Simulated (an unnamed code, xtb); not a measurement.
**Relative energy of two structures of C3H7BGaN**

Structure X: a singlet given by its coordinates. Structure Y: `B[CH2][GaH][CH2]C#N`, a singlet. Both are isolated molecules in the gas phase, relaxed with B3LYP/def2-SVP; the shapes shown needn't be the lowest conformers.

X (Å):

```xyz
13

C     2.2879   -1.3366    0.6365
C     1.0245   -1.3097    0.1556
C    -2.9382    0.2520   -0.0009
B     2.7168   -0.3473    1.6898
Ga   -1.8586   -1.1547   -0.8408
N    -0.0938   -1.2643   -0.2507
H     1.9352    0.4756    2.1111
H     3.8452   -0.3703    2.1231
H     2.9451   -2.1062    0.2161
H    -2.1867   -2.2327   -1.9179
H    -3.6282   -0.2014    0.7299
H    -2.2996    0.9771    0.5237
H    -3.5470    0.7762   -0.7536
```

Close contacts (Å): C1–C2 1.35, C1–B4 1.51, C2–N6 1.19, C3–Ga5 1.96, Ga5–N6 1.86, C1–H9 1.10, C3–H11 1.10, C3–H12 1.10, C3–H13 1.10, B4–H7 1.21, B4–H8 1.21, Ga5–H10 1.56.

Y (Å):

```xyz
13

C     0.9700    0.0168   -0.2928
C    -0.9544   -1.9930    1.7447
C     0.0083   -2.3155    2.7807
B    -0.1481    0.8839   -0.8695
Ga    0.0940   -1.7656    0.0298
N     0.8394   -2.5656    3.5536
H    -0.3364    0.9468   -2.0631
H    -0.9246    1.4580   -0.1389
H     1.3045    0.2850    0.7237
H     1.8092   -0.2171   -0.9649
H     0.2862   -2.9905   -0.9322
H    -1.4837   -1.0602    1.9944
H    -1.6899   -2.8057    1.6418
```

**Question.** Which of the two would you expect CCSD(T)/def2-SVP + ΔMP2/def2-TZVPP electronic energies to favour?

**Answer.** Structure X; the calculation gives E(Y) − E(X) = +3.6 kcal/mol.

The same difference at several levels:

```
                             level        geometry  E(Y) − E(X) (kcal/mol)  departure from the last row (kcal/mol)  job, with rough time for the two
                    B3LYP/def2-SVP  B3LYP/def2-SVP                     +12.5                                    +8.9             optimisation, 3.7 min
                       HF/def2-SVP  B3LYP/def2-SVP                      +7.8                                    +4.2           part of the CCSD(T) run
                      MP2/def2-SVP  B3LYP/def2-SVP                      +4.5                                    +0.9           part of the CCSD(T) run
                  CCSD(T)/def2-SVP  B3LYP/def2-SVP                      +4.7                                    +1.2                      single point
CCSD(T)/def2-SVP + ΔMP2/def2-TZVPP  B3LYP/def2-SVP                      +3.6                                                     single point, 1.7 min
```

The levels shown agree on the order. The largest departure from CCSD(T)/def2-SVP + ΔMP2/def2-TZVPP is that of B3LYP/def2-SVP, 8.9 kcal/mol. Levels run at GFN2-xTB geometries aren't shown. The last row adds to CCSD(T) the change of the MP2 difference between the two basis sets, here −1.2 kcal/mol.

With thermal terms from frequencies at re-optimised GFN2-xTB minima (ideal gas, soft modes damped towards free rotors, one conformer each, 298.15 K, 1 atm): on the last row, ΔE + ΔZPE = +3.1, ΔH = +2.9, ΔG = +3.7 kcal/mol.

The correlated steps freeze 14 core orbitals; the filled d shell of Ga is correlated, in a basis made for valence electrons. Run with the unnamed code, xtb 6.7.1; the last row on 2 threads of Intel(R) Xeon(R) Processor @ 2.70GHz on a shared host.

Wall times with 13 atoms in the input: unnamed code (10 runs), 0.53 s to 2.9 min each. They ran on 2 threads of Intel Xeon at 2.7 GHz. The machines were shared, and the unnamed code was a development build.
